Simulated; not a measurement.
Compare A (`C[C@@H]1CCC[C@H](C)C1`) with its isomer B (`C=C(C)C(CC)CC`).

Gas-phase electronic energies from the program, PBE0-D4/def2-TZVP geometries. CBS: MP2 limit from def2 TZ/QZ plus the TZ coupled-cluster correction, frozen cores. Functionals use def2-TZVPP. B3LYP here is the variant with VWN-RPA as its local correlation; programs differ in this. Each species was taken in one conformer, which may not be the lowest.

A:

```xyz
24

C    -1.9274   -1.9209    0.0410
C    -0.9165   -0.8909   -0.4318
C     0.4589   -1.5117   -0.6479
C     1.4842   -0.4811   -1.0955
C     1.5602    0.6834   -0.1196
C     0.1981    1.3306    0.1029
C     0.2780    2.4741    1.0992
C    -0.8171    0.2804    0.5384
H    -2.0169   -2.7471   -0.6696
H    -2.9186   -1.4773    0.1681
H    -1.6266   -2.3432    1.0052
H    -1.2570   -0.4934   -1.3991
H     0.7895   -1.9689    0.2947
H     0.3900   -2.3245   -1.3785
H     2.4677   -0.9476   -1.2071
H     1.2061   -0.1029   -2.0872
H     1.9403    0.3245    0.8466
H     2.2753    1.4331   -0.4743
H    -0.1378    1.7376   -0.8620
H    -0.6958    2.9520    1.2362
H     0.9858    3.2402    0.7708
H     0.6106    2.1119    2.0773
H    -1.8022    0.7444    0.6641
H    -0.5288   -0.1025    1.5282
```

B:

```xyz
24

C     0.4664   -1.2738    1.7111
C    -0.2320   -0.5749    0.8216
C    -1.7257   -0.5043    0.8883
C     0.4527    0.1766   -0.2929
C     0.2074    1.6857   -0.2090
C     0.6544    2.3113    1.0995
C     0.0553   -0.3494   -1.6750
C     0.3489   -1.8239   -1.8814
H     1.5490   -1.3248    1.6633
H    -0.0186   -1.8172    2.5152
H    -2.0713    0.5275    1.0051
H    -2.1848   -0.8856   -0.0289
H    -2.1095   -1.0867    1.7264
H     1.5311    0.0095   -0.1732
H     0.7366    2.1589   -1.0431
H    -0.8560    1.8902   -0.3774
H     0.4940    3.3918    1.0961
H     1.7189    2.1319    1.2755
H     0.1124    1.8922    1.9503
H    -1.0093   -0.1524   -1.8458
H     0.5907    0.2414   -2.4259
H     0.0831   -2.1424   -2.8919
H    -0.2053   -2.4459   -1.1748
H     1.4116   -2.0357   -1.7330
```

**Question.** Which isomer does CCSD(T)/CBS put lower? Give the gap. (An estimate is asked.)

**Answer.** The program gave: A, by 20.6 kcal/mol.

**Question.** Give E(B) − E(A) in kcal/mol with HF/def2-TZVPP, PBE0-D4, CCSD/def2-TZVPP, B2PLYP, PBE-D4, B3LYP, CCSD(T)/def2-TZVPP. (Best estimate.)

**Answer.** The calculation gave: HF/def2-TZVPP 18.9, PBE0-D4 23.2, CCSD/def2-TZVPP 21.2, B2PLYP 18.8, PBE-D4 20.1, B3LYP 17.1, CCSD(T)/def2-TZVPP 20.5. None reverses the order clearly.

Largest T1 diagnostic: 0.009.

From PBE to PBE0 (25 % exact exchange), in def2-TZVPP and without D4, E(B) − E(A) moves by +3.2 kcal/mol. In def2-TZVPP, CCSD(T) changes the Hartree–Fock value by +1.6 kcal/mol (the triples alone add −0.7 kcal/mol) and MP2 changes it by +3.1 kcal/mol.

Wall-clock times of runs on species here (24 atoms): PBE-D4/def2-TZVPP single point (2 runs), 3.6 to 3.8 s each; PBE0-D4/def2-TZVPP single point (2 runs), 4 to 5.5 s each; PBE0-D4/def2-TZVP relaxation (2 runs), 9.5 to 15 s each; CCSD(T)/def2-TZVPP single point (2 runs), 27 to 70 s each. They ran on one NVIDIA H100 GPU, with 4 threads of AMD EPYC 7R13. The hosts and some GPUs were shared, so the times are rough. The program was a development build.
